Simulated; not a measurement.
Molecule: C$_{3}$H$_{6}$O$_{3}$Sn (charge +1, doublet). 
Geometry from a B3LYP-D3(BJ)/def2-TZVP optimisation:
```xyz
13

C      3.3456    -0.1916     0.1217
C      2.4169     0.5137    -0.2518
C      1.3424     1.2758    -0.6443
Sn    -0.5142    -0.0814     0.0397
O      0.1689    -1.1532     1.4957
O     -1.7640     1.3020     0.5499
O     -0.8884    -0.9901    -1.6246
H      4.1644    -0.7968     0.4452
H      1.1001     1.3040    -1.7056
H      1.1095     2.1680    -0.0657
H     -0.2649    -1.0109     2.3493
H     -2.4623     1.4905    -0.0942
H     -0.7014    -1.9399    -1.6347
```
Charge +1, spin multiplicity 2.

Basis-set convergence of Hartree-Fock and CCSD correlation energies (hartree) with the program. Correlated levels leave the core frozen unless marked. UHF or UKS for open shells. No spin-orbit coupling. Frozen are the shells of the preceding noble gas and the d and f shells that filled before the atom's block. In def2 rows, elements after Kr have scalar-relativistic effective core potentials.

The UHF reference is spin-contaminated (<S^2> 0.12 over the pure value in the largest basis). 

```tsv
basis	functions	E(HF)	E(corr, CCSD)
def2-SVP	140	-554.42907	-1.05510
def2-TZVPP	320	?	?
```

Q: Complete the blanks.

A: 
- def2-TZVPP, E(HF): -554.88054
- def2-TZVPP, E(corr, CCSD): -1.29384
